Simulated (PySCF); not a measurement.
Here is a job for PySCF.
```python
from pyscf import gto, scf, mp

mol = gto.Mole()
mol.atom = '''
    C     0.19478157   -1.25324961    0.66510359
    C     1.29355223   -0.65266075   -0.11539714
    C     1.20459504    0.89197226   -0.14572493
    C    -0.24522720    1.38706484   -0.06610315
    C    -1.22077647    0.33666712   -0.59021356
    C    -1.19894589   -0.87088281    0.34556464
    H     0.38770307   -1.97963011    1.43349995
    H     2.26421590   -0.96103143    0.27476890
    H     1.23693489   -1.00504949   -1.15640594
    H     1.76993495    1.29982118    0.69345874
    H     1.67390457    1.25243034   -1.06302263
    H    -0.35038401    2.31576577   -0.62985473
    H    -0.50361772    1.60067580    0.97347952
    H    -2.22943140    0.75097965   -0.64284780
    H    -0.92966226    0.03724000   -1.59851942
    H    -1.74394039   -1.71069273   -0.11367362
    H    -1.74353349   -0.63397547    1.26974055
'''
mol.basis = '6-31g**'
mol.spin = 1
mol.verbose = 4
mol.build()

mf = scf.UHF(mol)
mf.kernel()

pt = mp.MP2(mf, frozen=6)
pt.kernel()
print('E(MP2) = %.10f' % pt.e_tot)
```

Question: Estimate the SCF-reference HOMO energy that MP2/6-31G** run with PySCF returns for this input.

Answer: -8.45 eV

Question: What is the computed SCF-reference Mulliken (on the basis functions themselves) charges in atom order (MP2/6-31G**)?

Answer: C1 -0.13, C2 -0.24, C3 -0.21, C4 -0.22, C5 -0.23, C6 -0.21, H7 0.12, H8 0.12, H9 0.11, H10 0.11, H11 0.11, H12 0.11, H13 0.11, H14 0.11, H15 0.11, H16 0.11, H17 0.11

Question: Estimate the nuclear repulsion energy that MP2/6-31G** returns for this input.

Answer: 247.1469 Eh

Question: Predict the SCF-reference <S^2> from MP2/6-31G**.

Answer: 0.764

Question: Estimate the SCF-reference dipole moment that MP2/6-31G** returns for this input.

Answer: 0.06 D

These values belong to the state on which the SCF converged, which isn't shown to be the lowest.
